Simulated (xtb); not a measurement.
xtb input (GFN2-xTB):

```bash
xtb mol.xyz --gfn 2 --ohess tight --chrg 0 --uhf 1
```
mol.xyz:
```
7

F     -1.16021074     1.08256472    -0.85200422
C     -0.60839528     0.02570168    -0.15811754
F     -1.16763050    -1.09681786    -0.73541422
F     -1.10762803     0.04534094     1.11449452
C      0.86723037     0.02507386    -0.31055772
Cl     1.63303197    -1.40332595     0.55399570
Cl     1.57123716     1.48377618     0.36987396
```

Output:

```
           -------------------------------------------------
          |                Calculation Setup                |
           -------------------------------------------------

           -------------------------------------------------
          |                 G F N 2 - x T B                 |
           -------------------------------------------------

        Reference                      10.1021/acs.jctc.8b01176
      * Hamiltonian:
        H0-scaling (s, p, d)           1.850000    2.230000    2.230000
        zeta-weighting                 0.500000
      * Dispersion:
        s8                             2.700000
        a1                             0.520000
        a2                             5.000000
        s9                             5.000000
      * Repulsion:
        kExp                           1.500000    1.000000
        rExp                           1.000000
      * Coulomb:
        alpha                          2.000000
        third order                    shell-resolved
        anisotropic                    true
        a3                             3.000000
        a5                             4.000000
        cn-shift                       1.200000
        cn-exp                         4.000000
        max-rad                        5.000000

          ...................................................
          :                      SETUP                      :
          :.................................................:
          :  # basis functions                  40          :
          :  # atomic orbitals                  38          :
          :  # shells                           16          :
          :  # electrons                        43          :
          :  max. iterations                   250          :
          :  Hamiltonian                  GFN2-xTB          :
          :  restarted?                      false          :
          :  GBSA solvation                  false          :
          :  PC potential                    false          :
          :  electronic temp.          300.0000000     K    :
          :  accuracy                    1.0000000          :
          :  -> integral cutoff          0.2500000E+02      :
          :  -> integral neglect         0.1000000E-07      :
          :  -> SCF convergence          0.1000000E-05 Eh   :
          :  -> wf. convergence          0.1000000E-03 e    :
          :  Broyden damping             0.4000000          :
          :  net charge                          0          :
          :  unpaired electrons                  1          :
          ...................................................

 iter      E             dE          RMSdq      gap      omega  full diag
   1    -27.4956529 -0.274957E+02  0.497E+00    4.68       0.0  T
   2    -27.5403953 -0.447425E-01  0.267E+00    4.79       1.0  T
   3    -27.5424881 -0.209277E-02  0.153E+00    4.73       1.0  T
   4    -27.5426437 -0.155620E-03  0.682E-01    4.82       1.0  T
   5    -27.5457467 -0.310295E-02  0.192E-01    4.79       1.0  T
   6    -27.5457983 -0.515740E-04  0.104E-01    4.81       1.0  T
[...]
  moments of inertia/u·Å² :        0.2398944E+03   0.3073437E+03   0.4593568E+03
rotational constants/cm⁻¹ :        0.7027104E-01   0.5484945E-01   0.3669834E-01

 * 5 selected distances

     #   Z          #   Z                                           value/Å
     1   9 F        2   6 C                                       1.3352475
     2   6 C        3   9 F                                       1.3351511 (min)
     2   6 C        4   9 F                                       1.3532030
     5   6 C        6  17 Cl                                      1.6935247
     5   6 C        7  17 Cl                                      1.6939635 (max)

 * 2 distinct bonds (by element types)

   Z      Z             #   av. dist./Å        max./Å        min./Å
   6 C    9 F           3     1.3412005     1.3532030     1.3351511
Molecule has the following symmetry elements: (sigma)
It seems to be the Cs point group
   6 C   17 Cl          2     1.6937441     1.6939635     1.6935247

           -------------------------------------------------
          |               Frequency Printout                |
           -------------------------------------------------
 projected vibrational frequencies (cm⁻¹)
eigval :       -0.00    -0.00    -0.00     0.00     0.00     0.00
eigval :       29.85   131.44   142.27   218.24   337.78   370.45
eigval :      439.07   497.06   523.18   650.06   888.27   906.85
eigval :      989.58  1082.84  1173.29
 reduced masses (amu)
   1: 29.67   2: 28.21   3: 26.63   4: 19.71   5: 24.91   6: 30.50   7: 24.97   8: 19.80
   9: 27.26  10: 29.35  11: 22.64  12: 22.74  13: 23.39  14: 19.25  15: 16.46  16: 19.15
  17: 15.07  18: 15.64  19: 13.99  20: 13.73  21: 12.71
 IR intensities (km·mol⁻¹)
   1:  0.38   2:  0.06   3:  0.08   4:  0.30   5:  0.54   6:  0.16   7:  0.29   8:  1.00
   9:  3.53  10:  0.43  11:  7.22  12:  4.24  13: 15.55  14:  0.71  15: 23.32  16: 20.32
  17:  5.12  18: 88.89  19:216.08  20:160.35  21:211.92
 Raman intensities (Ä⁴*amu⁻¹)
   1:  0.00   2:  0.00   3:  0.00   4:  0.00   5:  0.00   6:  0.00   7:  0.00   8:  0.00
   9:  0.00  10:  0.00  11:  0.00  12:  0.00  13:  0.00  14:  0.00  15:  0.00  16:  0.00
  17:  0.00  18:  0.00  19:  0.00  20:  0.00  21:  0.00
 output can be read by thermo (or use thermo option).
 writing <g98.out> molden fake output.
 recommended (thermochemical) frequency scaling factor: 1.0
           -------------------------------------------------
          |             Thermodynamic Functions             |
           -------------------------------------------------

cs  symmetry found (for desy threshold:  0.10E+00) used in thermo

          ...................................................
          :                      SETUP                      :
          :.................................................:
          :  # frequencies                          15      :
          :  # imaginary freq.                       0      :
          :  linear?                             false      :
          :  only rotor calc.                    false      :
          :  symmetry                               cs      :
          :  rotational number                       1      :
          :  scaling factor                  1.0000000      :
          :  rotor cutoff                   50.0000000 cm⁻¹ :
          :  imag. cutoff                  -20.0000000 cm⁻¹ :
          :.................................................:

    mode    ω/cm⁻¹     T·S(HO)/kcal·mol⁻¹    T·S(FR)/kcal·mol⁻¹   T·S(vib)
   ------------------------------------------------------------------------
       1     29.85    -1.74098 ( 11.27%)    -1.20885 ( 88.73%)    -1.26884
       2    131.44    -0.87203 ( 97.95%)    -0.77010 (  2.05%)    -0.86994
       3    142.27    -0.82681 ( 98.50%)    -0.74667 (  1.50%)    -0.82561
       4    218.24    -0.58843 ( 99.73%)    -0.61994 (  0.27%)    -0.58852
   ------------------------------------------------------------------------

   temp. (K)  partition function   enthalpy   heat capacity  entropy
                                   cal/mol     cal/K/mol   cal/K/mol   J/K/mol
 298.15  VIB   109.                 2818.857     16.531     17.180
         ROT  0.445E+06              888.752      2.981     28.825
         INT  0.484E+08             3707.609     19.512     46.005
         TR   0.181E+28             1481.254      4.968     40.946
         TOT                        5188.8628    24.4799    86.9506   363.8013

       T/K    H(0)-H(T)+PV         H(T)/Eh          T*S/Eh         G(T)/Eh
   ------------------------------------------------------------------------
    298.15    0.826898E-02    0.273606E-01    0.413130E-01   -0.139524E-01
   ------------------------------------------------------------------------

         :::::::::::::::::::::::::::::::::::::::::::::::::::::
         ::                  THERMODYNAMIC                  ::
         :::::::::::::::::::::::::::::::::::::::::::::::::::::
         :: total free energy         -27.527937786042 Eh   ::
Note: The following floating-point exceptions are signalling: IEEE_UNDERFLOW_FLAG IEEE_DENORMAL
normal termination of xtb
         ::.................................................::
         :: total energy              -27.513985341799 Eh   ::
         :: zero point energy           0.019091606773 Eh   ::
         :: G(RRHO) w/o ZPVE           -0.033044051016 Eh   ::
         :: G(RRHO) contrib.           -0.013952444243 Eh   ::
         :::::::::::::::::::::::::::::::::::::::::::::::::::::

optimized geometry written to: xtbopt.xyz

           -------------------------------------------------
          | TOTAL ENERGY              -27.513985341799 Eh   |
          | TOTAL ENTHALPY            -27.486624755818 Eh   |
          | TOTAL FREE ENERGY         -27.527937786042 Eh   |
          | GRADIENT NORM               0.000288364812 Eh/α |
          | HOMO-LUMO GAP               4.540655295506 eV   |
           -------------------------------------------------

------------------------------------------------------------------------
------------------------------------------------------------------------
 total:
 SCF:
 ANC optimizer:
 analytical hessian:
```
